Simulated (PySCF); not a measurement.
PySCF 2.14 output of an unrestricted HSE06 calculation on a single atom or ion in cc-pVDZ-X2C (9s8p6d4f1g, 100 functions), with the spin-free X2C one-electron Hamiltonian (Gaussian nucleus):

```
SCF conv_tol = 1e-09
number electrons alpha = 46  beta = 44
    J. Heyd, G. E. Scuseria, and M. Ernzerhof.,  J. Chem. Phys. 118, 8207 (2003)
    J. Heyd, G. E. Scuseria, and M. Ernzerhof.,  J. Chem. Phys. 124, 219906 (2006)
    A. V. Krukau, O. A. Vydrov, A. F. Izmaylov, and G. E. Scuseria.,  J. Chem. Phys. 125, 224106 (2006)
cycle= 1 E= -27209.7738540301  delta_E= -0.00969  |g|= 0.0344  |ddm|= 0.519
cycle= 2 E= -27209.7741958161  delta_E= -0.000342  |g|= 0.0147  |ddm|= 0.0864
cycle= 3 E= -27209.774274767  delta_E= -7.9e-05  |g|= 0.00604  |ddm|= 0.0502
cycle= 4 E= -27209.7742937592  delta_E= -1.9e-05  |g|= 0.00106  |ddm|= 0.0209
cycle= 5 E= -27209.7743145961  delta_E= -2.08e-05  |g|= 0.000943  |ddm|= 0.0329
cycle= 6 E= -27209.7743329544  delta_E= -1.84e-05  |g|= 0.000899  |ddm|= 0.0307
cycle= 7 E= -27209.7744630018  delta_E= -0.00013  |g|= 0.00218  |ddm|= 0.399
cycle= 8 E= -27209.7744644022  delta_E= -1.4e-06  |g|= 0.00132  |ddm|= 0.0242
cycle= 9 E= -27209.7744660318  delta_E= -1.63e-06  |g|= 0.000396  |ddm|= 0.0333
cycle= 10 E= -27209.7744656627  delta_E= 3.69e-07  |g|= 1.47e-05  |ddm|= 0.0324
cycle= 11 E= -27209.7744657917  delta_E= -1.29e-07  |g|= 5.62e-06  |ddm|= 0.00255
cycle= 12 E= -27209.7744657922  delta_E= -4.33e-10  |g|= 1.04e-06  |ddm|= 0.000531
converged SCF energy = -27209.7744657922  <S^2> = 2.0805235  2S+1 = 3.0532105
```

The run itself started from symmetry-adapted Hartree-Fock orbitals and held the occupation by maximum overlap, on a logarithmic radial grid, so the iterations belong to that start.

Problem. Which element, charge and spin multiplicity is this?

Solution. Pa⁺ (protactinium, charge +1), multiplicity 3; the state was [Rn] 5f2 7s2, one real determinant.

⟨L²⟩ = 24.28 against 30 for a pure H term, so this real determinant mixes terms. Spin-orbit coupling, absent here, splits the open shell strongly. ⟨S²⟩ = 2.08 against 2.00 shows spin contamination.
